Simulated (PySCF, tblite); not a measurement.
Isomers of C4H4FO2 (doublet state). All values are computed: GFN2-xTB (tblite) harmonic vibrations without scaling, gas phase. Errors from tens to a few hundred cm⁻¹ against measured bands are possible. One conformer each. Open shells enter through the occupations alone, without spin polarisation, and single modes of such species can be off by tens of per cent.

Electronic energies: B3LYP/pcH-1 single points on the GFN2-xTB geometries (PySCF, gas phase).

| SMILES | electronic energy, lowest = 0 (kJ/mol) |
| --- | --- |
| C[C]1O[C@]1(F)C=O | 169.0 |
| O=C/C(F)=C\[CH]O | 0.0 |
| O[C@H]1C=CO[C]1F | 122.4 |
| O=C/C(F)=[C]\CO | 163.5 |
| C[C@@H]1O[C@]1(F)[C]=O | 129.2 |

Task: How do GFN2-xTB zero-point energies change the relative energies?

Result: 
```
                SMILES  ZPE (kJ/mol)  of it from modes above 1550 cm⁻¹  electronic (kJ/mol)  with ZPE, lowest = 0 (kJ/mol)  lowest mode (cm⁻¹)  rings
      O=C/C(F)=C\[CH]O         188.2                              93.2                  0.0                            0.0                 156      0
      O[C@H]1C=CO[C]1F         191.3                              85.4                122.4                          125.5                 118      1
C[C@@H]1O[C@]1(F)[C]=O         190.2                              84.1                129.2                          131.2                  97      1
       O=C/C(F)=[C]\CO         184.9                              91.4                163.5                          160.2                  92      0
     C[C]1O[C@]1(F)C=O         186.4                              81.2                169.0                          167.2                  98      1
```

The zero-point energies span 6.4 kJ/mol, from `O=C/C(F)=[C]\CO` to `O[C@H]1C=CO[C]1F`. The order is unchanged.

Task: And how do the electronic energies of GFN2-xTB itself compare?

Result: `O=C/C(F)=C\[CH]O` 0.0; `O[C@H]1C=CO[C]1F` 35.2; `C[C@@H]1O[C@]1(F)[C]=O` 95.5; `O=C/C(F)=[C]\CO` 167.8; `C[C]1O[C@]1(F)C=O` 139.5 kJ/mol, lowest = 0. Against the energies above, taken from the same isomer `O=C/C(F)=C\[CH]O`, the largest difference is 87.2 kJ/mol.

Task: What do entropy and thermal enthalpy add at 298.15 K and 1 bar (rigid rotor, harmonic oscillator, one conformer each)?

Result: 
```
                SMILES  point group  symmetry number  S (J/(mol K))  H − H(0) (kJ/mol)  ZPE + H − H(0) − TS (kJ/mol)
      O=C/C(F)=C\[CH]O           Cs                1          352.6              21.20                         104.3
      O[C@H]1C=CO[C]1F           C1                1          338.5              19.43                         109.8
C[C@@H]1O[C@]1(F)[C]=O           C1                1          353.2              21.24                         106.1
       O=C/C(F)=[C]\CO           C1                1          355.5              21.51                         100.5
     C[C]1O[C@]1(F)C=O           C1                1          361.0              21.99                         100.7
```

S holds R ln(2S + 1) for the spin.

Wall times with 11 atoms in the input: PySCF (5 runs), 29 to 81 s each. They ran on one thread of various Arm Neoverse and Intel Xeon processors. The times give a sense of scale. The hosts were shared, so the times are rough.
